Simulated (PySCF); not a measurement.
Level of theory: PBE-D3(BJ)/def2-TZVP // PBE0-D4/def2-TZVP (PySCF). All species are isolated molecules in the gas phase. One relaxed conformer stands for a flexible species; it need not be the lowest. Excitations are Tamm–Dancoff values on a coarser integration grid. The basis has no diffuse functions, so Rydberg states are missing or too high.

Reference species (SMILES): `[SiH3]Cl` (neutral, multiplicity 1).

```json
{
  "S1 oscillator strength": "0.008",
  "S1 excitation (TDA)": "6.81 eV",
  "S1–T1 gap (TDA)": "0.36 eV",
  "HOMO": "-7.65 eV"
}
```

Changed species: `CC(=O)[SiH2]Cl` (O–C–Si–Cl torsion 180°) (X = acetyl; the reference has X = H).

Question: Give the shifts of the S1 oscillator strength, S1 excitation (TDA), S1–T1 gap (TDA) and HOMO.

Answer: the S1 oscillator strength is nearly the same; the S1 excitation (TDA) falls by 3.35 eV, to 3.46 eV; the S1–T1 gap (TDA) increases by 0.35 eV, to 0.71 eV; the HOMO increases by 1.88 eV, to -5.77 eV.
